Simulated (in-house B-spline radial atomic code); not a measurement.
Whole-atom quantities along the 55-electron series, configuration 1s2 2s2 2p6 3s2 3p6 3d10 4s2 4p6 4d10 4f5/2(6) 4f7/2(3). Breit and QED terms are first order and not part of the total energy; the density at the nucleus is averaged over the nuclear charge. Computed with a B-spline radial code for spherical atoms: Dirac-Hartree-Fock, jj configuration that fills j = l - 1/2 first, finite nuclei.

```
  ion    Z  E/Z² (Eh)  Σ<r²> (bohr²)  n(0)/Z³ (bohr⁻³)  Lamb diamagnetic shielding (ppm)  repulsion over attraction  Breit energy (eV)  self-energy (eV)  vacuum polarisation (eV)
Np38+   93    -3.2442         3.6557            7.3414                           13310.1                    0.10073            1023.22            963.96                   -231.37
Pu39+   94     -3.261         3.5336            7.6037                           13550.1                   0.099476            1063.37           1010.22                   -246.09
Am40+   95          ?              ?                 ?                                 ?                          ?                  ?                 ?                         ?
Cm41+   96    -3.2953         3.3067            8.4953                             14047                   0.096965            1147.75           1109.29                   -279.49
Bk42+   97    -3.3125         3.2011            8.9521                           14302.5                   0.095724            1191.92           1162.21                   -297.77
Cf43+   98          ?              ?                 ?                                 ?                          ?                  ?                 ?                         ?
Es44+   99    -3.3474         3.0042            9.9203                           14828.8                    0.09327            1284.46           1275.27                      -338
Fm45+  100     -3.365         2.9122            10.431                           15100.2                   0.092055            1332.92           1335.69                    -360.1
Md46+  101          ?              ?                 ?                                 ?                          ?                  ?                 ?                         ?
No47+  102    -3.4008         2.7401             11.63                           15662.3                    0.08964            1434.59           1465.22                   -409.26
```

Q: Fill in the row of Am40+.

A: E/Z² (Eh): -3.2781; Σ<r²> (bohr²): 3.4174; n(0)/Z³ (bohr⁻³): 7.9922; Lamb diamagnetic shielding (ppm): 13795.7; repulsion over attraction: 0.09822; Breit energy (eV): 1104.87; self-energy (eV): 1058.64; vacuum polarisation (eV): -262.1.

Q: Fill in the row of Cf43+.

A: E/Z² (Eh): -3.3299; Σ<r²> (bohr²): 3.1004; n(0)/Z³ (bohr⁻³): 9.4098; Lamb diamagnetic shielding (ppm): 14562.8; repulsion over attraction: 0.094494; Breit energy (eV): 1237.46; self-energy (eV): 1217.49; vacuum polarisation (eV): -317.19.

Q: Fill in the row of Md46+.

A: E/Z² (Eh): -3.3828; Σ<r²> (bohr²): 2.8243; n(0)/Z³ (bohr⁻³): 11.011; Lamb diamagnetic shielding (ppm): 15378.1; repulsion over attraction: 0.090844; Breit energy (eV): 1382.96; self-energy (eV): 1398.95; vacuum polarisation (eV): -383.86.

Q: With what power of Z does the column «vacuum polarisation (eV)» change over this range?

A: A fit of the logarithm of its size against log Z from Z = 93 to 102 has slope 6.18.

Timing: 10 timed runs behind this took 0.56 to 0.91 s of wall time each (median 0.88 s), on one thread (processor not recorded).
